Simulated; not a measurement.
**Nudged elastic band run: AlCl2H2N**

input.yaml

```yaml
crystal:
  periodic: [false, false, false]
  atoms:
    - { symbol: "N", position_ang: [-0.151735, 1.013396, -0.091137] }
    - { symbol: Al, position_ang: [0.117824, -0.725074, 0.050281] }
    - { symbol: Cl, position_ang: [1.586731, -1.457298, 1.367957] }
    - { symbol: Cl, position_ang: [-1.030154, -2.063495, -1.098903] }
    - { symbol: H, position_ang: [0.3639, 1.723861, 0.431513] }
    - { symbol: H, position_ang: [-0.844466, 1.44461, -0.705911] }
basis:
  gaussian: { orbitals: def2-SVP }
hamiltonian:
  xc: pbe
  dispersion: d4
neb:
  order_check: false
  images: 5
  f_tol: 0.05
  max_iterations: 60
  initial_path: idpp
  max_displacement: 0.5
  optimiser: lbfgs
  final_atoms:
    - { symbol: "N", position_ang: [-0.15203247, 1.01350762, -0.09134362] }
    - { symbol: Al, position_ang: [0.12055408, -0.72494532, 0.0488672] }
    - { symbol: Cl, position_ang: [1.58784362, -1.45882455, 1.36711301] }
    - { symbol: Cl, position_ang: [-1.03199386, -2.06349617, -1.09611044] }
    - { symbol: H, position_ang: [-0.84839863, 1.44447953, -0.70217616] }
    - { symbol: H, position_ang: [0.36612725, 1.72527888, 0.42745001] }
```

Run as:

```bash
$ dft run input.yaml --threads 1 --pin off --max-ram 2048MiB --backend cpu --events-out ev --progress --plain --runs-dir out
```

Output, in part (warnings, iteration lines, the closing report on the highest movable image, with atoms numbered from 0):

```
NEB end point (image 0): max|allowed force component| = 7.558e-3 eV/Å (the criterion of neb.relax_end_points is 1.000e-2)
NEB end point (image 6): max|allowed force component| = 1.517e-2 eV/Å (the criterion of neb.relax_end_points is 1.000e-2)
NEB iter   1: max|band force component| = 6.492e-1 eV/Å  barrier→ = 0.3909 eV  barrier← = 0.3909 eV  Δτ_max = 0.0096 Å  (181 SCF iters)
NEB iter   2: max|band force component| = 2.768e-1 eV/Å  barrier→ = 0.3859 eV  barrier← = 0.3858 eV  CI = image 3  Δτ_max = 0.0054 Å  (137 SCF iters)
NEB iter   3: max|band force component| = 2.489e-1 eV/Å  barrier→ = 0.3821 eV  barrier← = 0.3820 eV  CI = image 3  Δτ_max = 0.0220 Å  (140 SCF iters)
NEB iter   4: max|band force component| = 2.568e-1 eV/Å  barrier→ = 0.3669 eV  barrier← = 0.3669 eV  CI = image 3  Δτ_max = 0.0043 Å  (135 SCF iters)
NEB iter   5: max|band force component| = 2.012e-1 eV/Å  barrier→ = 0.3652 eV  barrier← = 0.3652 eV  CI = image 3  Δτ_max = 0.0091 Å  (134 SCF iters)
NEB iter   6: max|band force component| = 1.595e-1 eV/Å  barrier→ = 0.3618 eV  barrier← = 0.3617 eV  CI = image 3  Δτ_max = 0.0124 Å  (140 SCF iters)
NEB iter   7: max|band force component| = 1.865e-1 eV/Å  barrier→ = 0.3569 eV  barrier← = 0.3569 eV  CI = image 3  Δτ_max = 0.0036 Å  (136 SCF iters)
NEB iter   8: max|band force component| = 1.261e-1 eV/Å  barrier→ = 0.3561 eV  barrier← = 0.3560 eV  CI = image 3  Δτ_max = 0.0034 Å  (134 SCF iters)
NEB iter   9: max|band force component| = 1.293e-1 eV/Å  barrier→ = 0.3548 eV  barrier← = 0.3547 eV  CI = image 3  Δτ_max = 0.0019 Å  (134 SCF iters)
NEB iter  10: max|band force component| = 1.317e-1 eV/Å  barrier→ = 0.3541 eV  barrier← = 0.3541 eV  CI = image 3  Δτ_max = 0.0019 Å  (107 SCF iters)
NEB iter  11: max|band force component| = 1.249e-1 eV/Å  barrier→ = 0.3535 eV  barrier← = 0.3534 eV  CI = image 3  Δτ_max = 0.0242 Å  (100 SCF iters)
NEB iter  12: max|band force component| = 2.476e-1 eV/Å  barrier→ = 0.3468 eV  barrier← = 0.3468 eV  CI = image 3  Δτ_max = 0.0039 Å  (136 SCF iters)
NEB iter  13: max|band force component| = 1.031e-1 eV/Å  barrier→ = 0.3465 eV  barrier← = 0.3465 eV  CI = image 3  Δτ_max = 0.0009 Å  (132 SCF iters)
NEB iter  14: max|band force component| = 8.421e-2 eV/Å  barrier→ = 0.3463 eV  barrier← = 0.3463 eV  CI = image 3  Δτ_max = 0.0033 Å  (100 SCF iters)
NEB iter  15: max|band force component| = 9.006e-2 eV/Å  barrier→ = 0.3456 eV  barrier← = 0.3455 eV  CI = image 3  Δτ_max = 0.0013 Å  (106 SCF iters)
NEB iter  16: max|band force component| = 8.085e-2 eV/Å  barrier→ = 0.3453 eV  barrier← = 0.3453 eV  CI = image 3  Δτ_max = 0.0025 Å  (104 SCF iters)
NEB iter  17: max|band force component| = 7.886e-2 eV/Å  barrier→ = 0.3448 eV  barrier← = 0.3448 eV  CI = image 3  Δτ_max = 0.0140 Å  (101 SCF iters)
NEB iter  18: max|band force component| = 1.687e-1 eV/Å  barrier→ = 0.3424 eV  barrier← = 0.3424 eV  CI = image 3  Δτ_max = 0.0027 Å  (138 SCF iters)
NEB iter  19: max|band force component| = 1.068e-1 eV/Å  barrier→ = 0.3422 eV  barrier← = 0.3422 eV  CI = image 3  Δτ_max = 0.0008 Å  (133 SCF iters)
NEB iter  20: max|band force component| = 5.239e-2 eV/Å  barrier→ = 0.3422 eV  barrier← = 0.3421 eV  CI = image 3  Δτ_max = 0.0019 Å  (97 SCF iters)
NEB iter  21: max|band force component| = 6.191e-2 eV/Å  barrier→ = 0.3419 eV  barrier← = 0.3418 eV  CI = image 3  Δτ_max = 0.0009 Å  (104 SCF iters)
NEB iter  22: max|band force component| = 5.281e-2 eV/Å  barrier→ = 0.3418 eV  barrier← = 0.3417 eV  CI = image 3  Δτ_max = 0.0026 Å  (100 SCF iters)
NEB iter  23: max|band force component| = 8.034e-2 eV/Å  barrier→ = 0.3414 eV  barrier← = 0.3414 eV  CI = image 3  Δτ_max = 0.0011 Å  (102 SCF iters)
NEB iter  24: max|band force component| = 4.763e-2 eV/Å  barrier→ = 0.3413 eV  barrier← = 0.3413 eV  CI = image 3  Δτ_max = 0.0414 Å  (103 SCF iters)
NEB iter  25: max|band force component| = 6.684e-2 eV/Å  barrier→ = 0.3388 eV  barrier← = 0.3388 eV  CI = image 3  Δτ_max = 0.0336 Å  (26 SCF iters)
NEB iter  26: max|band force component| = 2.975e-2 eV/Å  barrier→ = 0.3388 eV  barrier← = 0.3387 eV  CI = image 3  Δτ_max = 0.0000 Å  (267 SCF iters)
Total energy: -33142.55332845 eV, -1217.9663699911 hartree
Atom 0 at    -0.190841     1.038682    -0.117315 Å, force     0.000304    -0.002670     0.000539 eV/Å
Atom 1 at     0.136469    -0.697023     0.063684 Å, force     0.001037    -0.003789    -0.000313 eV/Å
Atom 2 at     1.983909    -1.444975     0.750661 Å, force     0.006231     0.005888     0.002018 eV/Å
Atom 3 at    -1.290062    -2.181427    -0.390142 Å, force    -0.007847     0.002860    -0.002904 eV/Å
Atom 4 at    -0.579749     1.638999     0.611602 Å, force    -0.000135    -0.000200     0.000538 eV/Å
Atom 5 at    -0.017626     1.581745    -0.964691 Å, force     0.000410    -0.002089     0.000121 eV/Å
Dipole moment:    -0.099614     0.528274    -0.055037 e Å
```

The forces met the threshold. The band force fell under the threshold earlier too, but the program's further tests of the path sent the band on. Another band between the same ends (5 images) ends at a top of the same energy, where a vibrational analysis finds 2 clearly imaginary modes.

Final band (atoms are numbered from 1 in the order of the input):

```
image  path coordinate (Å)  energy (kcal/mol)  height of N1 over the plane of its neighbours (Å)
    0                 0.00                0.0                                               0.00
    1                 0.56                1.9                                               0.00
    2                 1.12                5.8                                               0.00
    3                 1.68                7.8                                               0.00
    4                 2.24                5.8                                               0.00
    5                 2.80                1.9                                               0.00
    6                 3.36                0.0                                               0.00
```

Time of the run: 2.7 min on 1 thread of Intel(R) Xeon(R) Platinum 8488C (Sapphire Rapids), with other jobs on the host, peak memory 0.16 GiB.
